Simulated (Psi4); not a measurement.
CS₂, triplet, geometry from GFN2-xTB (a higher spin typed on purpose: for a closed-shell molecule this is an excited state). Base run: CAM-B3LYP/def2-TZVPD run with Psi4.

Here is a job for Psi4.
```
memory 2 GB

molecule {
0 3
S    -1.45879303    0.08719683    0.13906637
C    -0.01719280   -0.12418751   -0.58484434
S     1.46524033   -0.04062651    0.08025026
}

set {
  basis def2-tzvpd
  reference uks
}

energy('cam-b3lyp')
print_variables()
```

Each row names what was changed in the base input (with any setting that the change needs).

| change | ΔE vs base (µEh) | basis functions | orbitals kept | dipole (D) | SCF cycles |
|---|---|---|---|---|---|
| base | 0.0 | 129 | 129 | 0.50 | 9 |
| s_tolerance = 1e-5 (with s_orthogonalization canonical) | 0.0 | 129 | 129 | 0.50 | 9 |
| puream = off | -2703 | 147 | 147 | 0.50 | 9 |
| s_tolerance = 1e-2 (with s_orthogonalization canonical) | 3975 | 129 | 120 | 0.49 | 9 |
| s_tolerance = 1e-4 (with s_orthogonalization canonical) | 0.0 | 129 | 129 | 0.50 | 9 |
| s_tolerance = 1e-6 (with s_orthogonalization canonical) | 0.0 | 129 | 129 | 0.50 | 9 |
| s_orthogonalization = symmetric | 0.0 | 129 | 129 | 0.50 | 9 |
| s_orthogonalization = partialcholesky | 0.0 | 129 | 129 | 0.50 | 9 |
| s_tolerance = 1e-3 (with s_orthogonalization canonical) | 291 | 129 | 126 | 0.49 | 9 |

Open shells are given as the SCF converged; they aren't shown to be the lowest states, and a large step between rows can be another state.
